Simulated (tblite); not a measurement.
Compound: C5H10FNSi2.
Z-matrix (Å and degrees, GFN2-xTB geometry), rows numbered from 1:
```
N 
C   1  1.2560
C   2  1.4872  1  128.42
Si  3  1.9226  2  107.72  1   -90.76
C   4  1.8849  3  106.91  2  -173.26
C   5  1.3338  4  125.87  3    15.81
Si  6  1.8820  5  125.18  4    -0.19
C   3  1.5221  2  112.81  1   148.28
F   8  1.3978  3  108.70  2    68.12
H   1  1.0207  2  114.50  3    -1.69
H   2  1.0868  1  116.13  3  -177.75
H   3  1.0951  2  109.56  1    27.33
H   4  1.4687  3  107.72  2    68.71
H   4  1.4624  3  110.26  2   -52.77
H   5  1.0852  4  115.43  3  -165.43
H   6  1.0859  5  118.72  4   179.34
H   7  1.4691  6  111.16  5  -105.64
H   7  1.4635  6  111.10  5   129.04
H   8  1.0979  3  110.60  2   -46.26
```

Calculated harmonic vibrations of the isolated species, GFN2-xTB (tblite), most abundant isotopes, no scaling. Against measured fundamentals such values can be off by several per cent, at times by over 20. Modes of hydrogen on silicon can be 10 to 20 % off. One conformer, not necessarily the lowest.

Harmonic wavenumbers (cm⁻¹): 56.3, 67.5, 85.0, 149.8, 203.7, 219.6, 239.8, 263.1, 342.4, 401.2, 446.2, 470.8, 498.5, 550.2, 567.8, 575.8, 637.9, 659.1, 676.1, 696.8, 721.9, 752.1, 766.9, 772.2, 786.8, 816.9, 954.0, 964.9, 1029.9, 1065.6, 1081.7, 1115.8, 1169.5, 1190.2, 1218.9, 1282.5, 1295.1, 1326.2, 1354.9, 1622.1, 1721.0, 2222.0, 2232.7, 2271.7, 2286.8, 2888.1, 2923.3, 2989.6, 3007.3, 3009.6, 3297.6.

A = 1725, B = 933.2, C = 743.0 MHz; mass 159.034 u (most abundant isotopes); point group C1, symmetry number 1.

Question: What is the zero-point energy?

Answer: ½Σν̃ = 28973 cm⁻¹ = 346.59 kJ/mol.

Question: What is S at 298.15 K and 1 bar for an ideal gas of classical rigid rotors and harmonic oscillators?

Answer: Translation 172.08, rotation 125.42, vibration 134.81: S = 432.3 J/(mol K).

Question: And Cp and H(298.15 K) − H(0)?

Answer: Cp = 185.77 J/(mol K), of which vibrations give 152.51 (their classical limit is 51 R = 424.0); H(298.15 K) − H(0) = 31.91 kJ/mol without the zero-point energy, 21.99 from vibrations.

Question: What must be added to the electronic energy to get the Gibbs energy at 298.15 K and 1 bar?

Answer: ZPE + [H(298.15 K) − H(0)] − T·S = 346.59 + 31.91 − 128.89 = 249.61 kJ/mol.

Question: Blend soft modes into free rotors: weight 1/[1 + (100 cm⁻¹/ν̃)⁴] for the oscillator and the rest for a rotor with moment μB/(μ + B), μ = h/(8π²ν), B = 10⁻⁴⁴ kg m². What vibrational entropy results?

Answer: 124.91 J/(mol K) in place of 134.81, which changes −T·S at 298.15 K by +2.95 kJ/mol.

Question: Which modes carry the vibrational entropy at 298.15 K?

Answer: 56.3 cm⁻¹: 19.17; 67.5 cm⁻¹: 17.68; 85.0 cm⁻¹: 15.78; 149.8 cm⁻¹: 11.19; 203.7 cm⁻¹: 8.78; 219.6 cm⁻¹: 8.21 J/(mol K); the other 45 give 53.99 together.

Question: How do the functions run with temperature in this model?

Answer: 
| T (K) | S (J/(mol K)) | Cp (J/(mol K)) | H − H(0) (kJ/mol) | G − H(0) (kJ/mol) | ln q(vib) |
| --- | --- | --- | --- | --- | --- |
| 50 | 250.9 | 55.5 | 2.10 | -10.44 | 0.49 |
| 100 | 297.2 | 80.7 | 5.51 | -24.21 | 1.70 |
| 373.15 | 477.8 | 220.0 | 47.16 | -131.13 | 9.59 |
| 500 | 548.9 | 265.9 | 78.12 | -196.33 | 13.38 |
| 750 | 669.1 | 325.8 | 152.71 | -349.08 | 20.51 |
| 1000 | 768.3 | 363.2 | 239.16 | -529.11 | 27.02 |

q(vib) and H(0) count from the zero-point level.

Hindered rotation and anharmonicity are outside this model. Other conformers, if any are populated, would add a mixing term that is left out. The structure is chiral; the term R ln 2 for an equal mix with its mirror image is left out.

Run time: the GFN2-xTB harmonic vibrations run behind this (19 atoms in its input) took 0.94 s of wall time on one thread of Arm Neoverse V1. The host was shared with other jobs, which can slow a run.
